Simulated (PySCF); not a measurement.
A GIAO shielding run with PySCF 2.14 (density fitting, non-relativistic, gas phase) on `C1C[C@H](OC(C)C)O[SiH2]1`, C$_{6}$H$_{14}$O$_{2}$Si:

```
$ OMP_NUM_THREADS=1 python probes_run.py task.json out

{"job": {"kind": "nmr", "xc": "PBE0", "basis": "pcSseg-1"}, "charge": 0, "multiplicity": 1}
C      2.447565    -0.563455    -1.135743
C      1.559709     0.167734    -0.128051
C      2.222399     0.238920     1.243427
O      0.315823    -0.514301     0.041086
C     -0.694537    -0.145860    -0.838685
C     -1.928775    -0.984377    -0.496957
C     -2.550353    -0.359181     0.752775
Si    -2.057011     1.471489     0.555997
O     -1.027327     1.207140    -0.694541
H      1.959435    -0.625664    -2.105841
H      3.388424    -0.032833    -1.254614
H      2.648164    -1.572906    -0.784718
H      1.351466     1.184822    -0.487947
H      3.174331     0.758064     1.172428
H      1.577355     0.767673     1.939928
H      2.389180    -0.766606     1.620926
H     -0.378076    -0.278905    -1.887537
H     -1.632762    -2.021911    -0.349056
H     -2.621369    -0.923630    -1.336797
H     -3.619062    -0.555142     0.797291
H     -2.099889    -0.791665     1.644724
H     -1.353139     2.003100     1.721017
H     -3.076304     2.364479     0.020967
```

Hardware: 1 thread of an Arm Neoverse V2, shared host. The job also computes population analyses, field gradients, ring-centre shieldings.

Q: How large is the calculation?

A: 80 electrons, 230 basis functions and 1213 auxiliary functions.

Q: How long does it take, and how much memory does it need?

A: 48 s of wall time, with 13 SCF cycles and 4 response iterations; peak memory 1.1 GiB. Times on a shared host scatter by some tens of per cent.
